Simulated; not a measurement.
Reactions of CH$_{7}$FOSi$_{2}$, SMILES `C[SiH](F)[SiH2]O`.

Calculated with an electronic-structure code (gas phase, PBE0-D4/def2-TZVP geometries, no zero-point term in ΔE). CCSD(T)/CBS is the MP2 limit (def2-TZVPP, def2-QZVPP) plus CCSD(T) − MP2 in def2-TZVPP, frozen cores. This one scheme is used for every species. Functionals use def2-TZVPP. B3LYP here is the variant with VWN-RPA as its local correlation; programs differ in this. Open shells (•) are unrestricted, without spin–orbit coupling. Scalar relativity is left out up to krypton. Each species was taken in one conformer, which may not be the lowest.

| reaction | B3LYP-D4 (kJ/mol) | CCSD/CBS(def2) (kJ/mol) | ωB97M-V (kJ/mol) |
| --- | --- | --- | --- |
| `C[SiH](F)[SiH2]O` + `N[SiH](O)O` → `O[SiH2]N[SiH](O)O` + `C[SiH2]F` | -98 | -102 | -105 |
| `C[SiH](F)[SiH2]O` + H–F → `O[SiH2][SiH](F)F` + CH₄ | -150 | -146 | -147 |
| `C[SiH](F)[SiH2]O` + `N[SiH2][SiH3]` → `O[SiH2]N[SiH2][SiH3]` + `C[SiH2]F` | -94 | -100 | -102 |
| `C[SiH](F)[SiH2]O` + `[AlH2][NH][AlH2]` → `C[N]([AlH2])[AlH2]` + `O[SiH2][SiH2]F` | 104 | 107 | 109 |
| `C[SiH](F)[SiH2]O` + `C[O][Zn][OH]` → `C[O][Zn][O]C` + `O[SiH2][SiH2]F` | 110 | 116 | 117 |
| `C[SiH](F)[SiH2]O` → `[OH]`• + `C[SiH](F)[SiH2]`• | 492 | 505 | 511 |
| `C[SiH](F)[SiH2]O` + `CO[SiH2]N` → `CO[SiH2]N[SiH2]O` + `C[SiH2]F` | -89 | -94 | -97 |
| `C[SiH](F)[SiH2]O` + `FBS` → `O[SiH2]SBF` + `C[SiH2]F` | -77 | -84 | -86 |
| `C[SiH](F)[SiH2]O` + `O[SiH2]O` → `O[SiH2]O[SiH2]O` + `C[SiH2]F` | -145 | -151 | -150 |
| `C[SiH](F)[SiH2]O` + HCl → `C[SiH](F)Cl` + `O[SiH3]` | -123 | -130 | -133 |

(1) Give the CCSD(T)/CBS values in the same order. (An estimate is asked.)

Largest T1 diagnostic: 0.017, for `C[O][Zn][OH]`.

Results:

(1) Computed: -101, -144, -100, 107, 118, 514, -94, -85, -148, -128 kJ/mol.

Wall times of runs on species here (2 to 15 atoms): PBE0-D4/def2-TZVPP single point (25 runs), 0.15 to 9.1 s each on 2 to 4 threads, plus one NVIDIA H100 GPU for 3 of the runs; PBE0-D4/def2-TZVP vibrational analysis (18 runs), 1.2 s to 11 min each on 2 to 4 threads, plus one NVIDIA H100 GPU for one of the runs. They ran on various AMD EPYC, Arm Neoverse and Intel Xeon processors (where recorded). Some hosts and some GPUs were shared, so the times are rough. The program was a development build.
